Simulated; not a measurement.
Task: All-electron atom: Ra XIV in [Kr] 4d10 4f14 5s2 5p5 5d8 (not the ground configuration). All-electron calculation, scalar-relativistic Kohn-Sham, BLYP, spin-polarised, spherical densities, finite nucleus; open shells are filled with parallel spins first (spin-orbit coupling, left out, can overturn this in heavy ions); Fermi nuclear charge, rms radius 5.7211 fm. Program: a radial shooting solver on a logarithmic mesh with Libxc functionals. Some entries of the table are withheld. Estimate them.

orbital,occ.,eigenvalue (eV),<r^2> (bohr^2),<1/r> (bohr^-1)
1s up,1,-104355.0,0.0002963,113.5
1s down,1,-104354.8,0.0002963,113.5
2s up,1,-19362.54,0.004452,26.72
2s down,1,-19362.02,0.004452,26.72
2p up,3,-16359.63,0.003895,22.83
2p down,3,-16359.11,0.003895,22.83
3s up,1,-4968.166,0.02852,9.884
3s down,1,-4967.848,0.02852,9.884
3p up,3,-4124.029,0.03011,8.776
3p down,3,-4123.678,0.03011,8.776
3d up,5,-3339.051,0.02500,8.183
3d down,5,-3338.590,0.02500,8.183
4s up,1,-1382.405,0.1332,4.298
4s down,1,-1381.768,0.1332,4.298
4p up,3,-1105.694,0.1539,3.821
4p down,3,-1105.073,0.1538,3.821
4d up,5,-809.6013,0.1691,3.451
4d down,5,-808.8875,0.1689,3.452
4f up,7,(1),0.1746,3.100
4f down,7,(2),0.1739,3.103
5s up,1,-452.0242,0.5762,1.929
5s down,1,-448.8854,0.5747,1.934
5p up,3,-366.2133,0.7136,1.692
5p down,2,-362.8002,0.7135,1.694
5d up,5,-269.5533,0.9445,1.438
5d down,3,-266.1908,0.9497,1.435

Result: 
(1) 4f up eigenvalue (eV): -489.6075
(2) 4f down eigenvalue (eV): -488.7985

The run behind this took 0.35 s of wall time on one thread (processor not recorded).
